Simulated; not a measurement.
Starting geometry of a relaxation: Si7, start arrangement: centred hexagon.

```xyz
7

Si     0.0000     0.0000     0.0000
Si     2.2044     0.0000     0.0000
Si     1.1022     1.9091     0.0000
Si    -1.1022     1.9091     0.0000
Si    -2.2044     0.0000     0.0000
Si    -1.1022    -1.9091     0.0000
Si     1.1022    -1.9091     0.0000
```
Charge 0, spin multiplicity 1.

**Question.** What does the optimisation end at, by B3LYP (VWN5)-D3(BJ)/def2-TZVP, restricted?

**Answer.** After 5 energy evaluations the energy has fallen by 40.8 kcal/mol and the network of the start is kept, and the end is planar, 12 bonds (6 Si with 3 neighbours, 1 Si with 6 neighbours). The end point (D2h): first-order saddle, 74i cm⁻¹. The lowest imaginary mode moves the six ring atoms (Si2 to Si7) out of the plane, alternately up and down.
Followed downhill from there, the structure relaxes by a further 0.34 kcal/mol and now the bonds are those of the previous point: three-dimensional, 12 bonds (6 Si with 3 neighbours, 1 Si with 6 neighbours) (now against before: another conformation, Si–Si–Si–Si torsions 10/11° against 0°). The end point (C2h): minimum.

Final geometry:
```xyz
7

Si     0.0000     0.0000     0.0000
Si     2.2774    -0.0018     0.1400
Si     1.1374     1.9733    -0.1399
Si    -1.2773     2.2122     0.1217
Si    -2.2774     0.0018    -0.1400
Si    -1.1374    -1.9733     0.1399
Si     1.2773    -2.2122    -0.1217
```

Another start of this set ends 61.6 kcal/mol lower at this level (three-dimensional, 16 bonds (5 Si with 4 neighbours, 2 Si with 6 neighbours); D5h). The multiplicity was held at 1; other spin states were not compared, and one may lie lower. Bonds are judged by distance (1.2 times the sum of covalent radii, 1.32 for bridging hydrogen, 1.5 where pieces are held stiffly; atoms across a flat four-ring of two O, N, S or halogen bridges, and doubly bridged s-block atoms, are not joined).
